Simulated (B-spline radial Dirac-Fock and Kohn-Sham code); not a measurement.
# Ionisation of each subshell: Np⁶¹⁺

System: the Np⁶¹⁺ ion, configuration [Ar] 3d10 4s2 4p2; nuclear rms radius 5.7436 fm (A = 237).

The computed values come from a radial B-spline solver: Dirac-Fock ΔSCF + Breit + QED. Correlation and solid-state effects are left out. Energies are counted from the vacuum level.

All terms are in eV, carry their sign (relaxation lowers the binding energy) and add up to the binding energy; ⟨r⟩ is the mean radius of the orbital in the initial state.

```csv
subshell,−ε (Koopmans),relaxation,Breit,self-energy,vacuum polarisation,binding energy,⟨r⟩ (bohr)
1s,123276.8,-61.92,-498.59,-356.82,90.54,122450.0,0.013
2s,26282.5,-22.91,-63.55,-59.02,14.44,26151.5,0.055
2p1/2,25469.5,-28.14,-103.94,-5.56,1.76,25333.6,0.045
2p3/2,21409.7,-22.63,-55.61,-5.53,-0.42,21325.5,0.055
3s,9296.8,-4.38,-14.30,-14.44,3.51,9267.2,0.142
3p1/2,8936.6,-5.37,-23.09,-1.79,0.48,8906.8,0.133
3p3/2,7949.0,-4.03,-12.04,-1.61,-0.13,7931.2,0.150
3d3/2,7406.6,-5.71,-10.72,0.82,-0.15,7390.9,0.130
3d5/2,7206.3,-5.13,-7.41,0.32,-0.14,7193.9,0.135
4s,4517.8,-0.48,-4.92,-4.90,1.19,4508.7,0.283
4p,4143.7,-0.45,-5.21,-0.58,0.03,4137.5,0.301
```

For the deepest level, K (1s), the Breit terms make up -0.407 % of the binding energy, QED -0.217 % and orbital relaxation -0.051 %.

Spin-orbit splittings: 2p 4008.1 eV, 3p 975.6 eV, 3d 197.0 eV.

Going to the tabulated ground configuration of the next ion removes an electron from N2,3 (4p), computed at 4137.5 eV. NIST lists 4353 ± 12 eV as the ionisation energy of this species (theoretical), +215.51 eV from the computed value. Where a p, d or f shell is open in either ion the computed value averages over both j values and all terms, while the table refers to the lowest levels; that difference holds spin-orbit splitting (largest in heavy or highly charged ions), term energies where several electrons share open shells, and correlation, and it can reach 10 % or more.
